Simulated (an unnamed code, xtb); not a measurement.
One start relaxed at several levels (xtb for GFN2-xTB, else the unnamed code in def2-TZVP; the unnamed code runs restricted): CH6Cl2Si2 (intended: SMILES [SiH3]C[SiH](Cl)Cl), force-field geometry of the drawing.

```xyz
11

Si     0.9164    -0.6556     1.0736
C      0.3213    -0.4330    -0.6848
Si    -1.0487     0.8394    -0.7627
Cl    -2.6838     0.2229     0.3935
Cl    -0.3595     2.6966    -0.0800
H      1.9901    -1.6596     1.0987
H     -0.1962    -1.1127     1.9193
H      1.4333     0.6214     1.5874
H     -0.0584    -1.4025    -1.0674
H      1.1683    -0.0968    -1.3172
H     -1.4828     0.9798    -2.1604
```
Charge 0, spin multiplicity 1.

Bonds are judged by distance (1.2 times the sum of covalent radii, 1.32 for bridging hydrogen, 1.5 where pieces are held stiffly; atoms across a flat four-ring of two O, N, S or halogen bridges, and doubly bridged s-block atoms, are not joined).

| level | first stationary point | lowering from it (kcal/mol) | final structure | point group | Cl–Si bonds (Å) | C–Si bonds (Å) | C–H bonds (Å) | lowest mode (cm⁻¹) | rough cost (core-s, shared machine) |
|---|---|---|---|---|---|---|---|---|---|
| GFN2-xTB | minimum | 0.0 | same bonds | Cs | 2.020 | 1.895 to 1.913 | 1.090 | 39 | - |
| PBE | very flat minimum (lowest mode 20 cm⁻¹; its symmetry is not resolved) | 0.0 | same bonds | Cs | 2.065 | 1.860 to 1.894 | 1.104 | 20 | 400 |
| PBE0 | very flat minimum (lowest mode 18 cm⁻¹; its symmetry is not resolved) | 0.0 | same bonds | Cs | 2.049 | 1.847 to 1.882 | 1.097 | 18 | 800 |

PBE: Another start of this set ends 0.26 kcal/mol lower at this level (same bonds; that end against this one: another conformation, Cl–Si–C–Si torsions 59/179° against 60°; C1).
PBE0: Another start of this set ends 0.21 kcal/mol lower at this level (same bonds; that end against this one: another conformation, Cl–Si–C–Si torsions 58/178° against 60°; C1).
